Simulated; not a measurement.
Results of a calculation; reference values are marked as such.
All-electron atom: Mc I in [Rn] 5f14 6d10 7s2 7p3 (a chosen configuration; the ground configuration is not known). Level of theory: Dirac Kohn-Sham, PBE, spin-unpolarised, spherical densities, finite nucleus; open shells fill j = l - 1/2 first; Fermi nuclear charge, rms radius 6.1 fm (estimated from 0.836 A^(1/3) + 0.57 fm) (a radial shooting solver on a logarithmic mesh with Libxc functionals).

Spin-orbit splittings of the eigenvalues, e(l+1/2) - e(l-1/2), with zeta = 2 splitting/(2l+1) and mean radii in bohr:

shell,occ.,splitting (eV),zeta (eV),<r> j=l-1/2,<r> j=l+1/2
2p,6,12650,8432,0.02928,0.04324
3p,6,3072,2048,0.09357,0.1185
3d,10,505.8,202.3,0.1008,0.1074
4p,6,883.1,588.7,0.2133,0.2583
4d,10,138.2,55.26,0.2494,0.2611
4f,14,41.01,11.72,0.2401,0.2455
5p,6,257.7,171.8,0.4353,0.5223
5d,10,35.75,14.30,0.5489,0.5740
5f,14,7.935,2.267,0.6502,0.6654
6p,6,57.40,38.27,0.9148,1.137
6d,10,4.883,1.953,1.425,1.531
7p,3,4.796,3.197,2.560,3.847

The calculation behind this took 0.26 s on one thread (processor not recorded).
